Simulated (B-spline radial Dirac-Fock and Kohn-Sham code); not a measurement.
## Cross section and asymmetry of the 5d3/2 subshell of Ac³⁺

System: actinium as Ac³⁺, [Xe] 4f14 5d10 6s2 6p6. The computed 5d3/2 threshold is 114.8 eV; without correlation, outer thresholds are uncertain by 1 to 2 eV.

The run's input, task.json:

```json
{"items": [{
  "Z": 89,
  "q": 3,
  "cfg": [[1, 0, 2], [2, 0, 2], [2, 1, 6], [3, 0, 2], [3, 1, 6], [3, 2, 10], [4, 0, 2], [4, 1, 6], [4, 2, 10], [4, 3, 14], [5, 0, 2], [5, 1, 6], [5, 2, 10], [6, 0, 2], [6, 1, 6]],
  "A": 227,
  "rrms": 5.6697,
  "do": ["binding", "quiet", "photo", "scan"],
  "hv": [21.22, 892.0, 1253.6, 1486.9, 2000, 3680.0, 4000, 4830.0, 5470.0, 22162.9, 30000, 40000, 61700.0, 78800.0, 127000.0, 136000.0]
}]}
```

Command: `python xray_run.py task.json out`

Model: Dirac-Hartree-Slater photoionisation with all multipoles and Dirac-Fock thresholds. Program: a radial atomic solver. Interchannel coupling and autoionising resonances are not included, so magnitudes near threshold are approximate.

Task: How do σ and β run from threshold to 400 eV kinetic energy?

Result: The cross section has a minimum of 0.077 Mb near 205 eV kinetic energy, a Cooper minimum, where a dipole matrix element changes sign; it needs a radial node in the bound orbital. It is largest at the lowest energy, 2.53 Mb. β ranges from -0.78 (at 204.6 eV) to 1.79.

```tsv
kinetic energy (eV)	σ (Mb)	β
1.5	2.53	0.12
1.9	2.50	0.16
2.3	2.46	0.21
2.9	2.41	0.26
3.7	2.35	0.32
4.6	2.28	0.39
5.7	2.19	0.47
7.2	2.09	0.56
9.0	1.96	0.66
11.2	1.82	0.78
14.0	1.64	0.91
17.5	1.44	1.05
21.9	1.23	1.20
27.4	1.02	1.36
34.2	0.807	1.52
42.8	0.608	1.66
53.5	0.436	1.77
66.9	0.297	1.79
83.7	0.196	1.63
104.7	0.130	1.15
130.9	0.0943	0.33
163.6	0.0792	-0.45
204.6	0.0766	-0.78
255.8	0.0793	-0.68
319.9	0.0812	-0.38
400.0	0.0795	-0.05
```
